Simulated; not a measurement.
cis-[VBr2(NCMe)4]2+ (C₈H₁₂Br₂N₄V²⁺), 27 atoms. Hardware: 2 threads of AMD EPYC 7R13 on a shared host and a share (18 GiB) of an NVIDIA H100 80GB HBM3.

Correlated methods freeze 35 core orbitals; core or outer-core shells of Br, V are correlated, in sets that lack core-valence functions. Single mean-field runs in def2-TZVP are fitted with def2-universal-jkfit.

(1) How many basis functions does each of these runs have, and roughly what does it cost? PBE0-D4/def2-SVP, charge 2 doublet, energy, from earlier orbitals; r2SCAN-D4/def2-TZVP, charge 2 doublet, energy, from earlier orbitals; PBE0-D4/def2-TZVP, charge 2 doublet, energy, from earlier orbitals; B97M-V/def2-TZVP, charge 2 doublet, energy, from earlier orbitals; r2SCAN-D4/def2-SVP, charge 2 doublet, relaxation, 10 steps; MP2/def2-SVP, charge 2 doublet, energy, from earlier orbitals; PBE-D4/def2-TZVP, charge 2 doublet, energy and forces, from earlier orbitals; RPA@PBE/def2-SVP, charge 2 doublet, energy, from earlier orbitals; PBE-D4/def2-SVP, charge 2 doublet, energy with a search over starts; PBE-D4/def2-SVP, charge 2 doublet, energy, from earlier orbitals.

Answers

(1) Other jobs shared the machine, so times can vary by a factor of up to 3.

```csv
run,functions,fitting or Cholesky vectors,wall time,peak host memory (GiB)
"PBE0-D4/def2-SVP, charge 2 doublet, energy, from earlier orbitals",323,3330,7 s,1
"PBE0-D4/def2-TZVP, charge 2 doublet, energy, from earlier orbitals",585,1920,8 s,1.2
"PBE-D4/def2-SVP, charge 2 doublet, energy, from earlier orbitals",323,3720,9 s,1
"RPA@PBE/def2-SVP, charge 2 doublet, energy, from earlier orbitals",323,3330,11 s,1.6
"MP2/def2-SVP, charge 2 doublet, energy, from earlier orbitals",323,3330,11 s,0.91
"PBE-D4/def2-TZVP, charge 2 doublet, energy and forces, from earlier orbitals",585,1920,11 s,1.1
"B97M-V/def2-TZVP, charge 2 doublet, energy, from earlier orbitals",585,1920,13 s,1.6
"r2SCAN-D4/def2-TZVP, charge 2 doublet, energy, from earlier orbitals",585,1920,14 s,1.4
"PBE-D4/def2-SVP, charge 2 doublet, energy with a search over starts",323,3720,23 s,1.1
"r2SCAN-D4/def2-SVP, charge 2 doublet, relaxation, 10 steps",323,3720,70 s,1
```
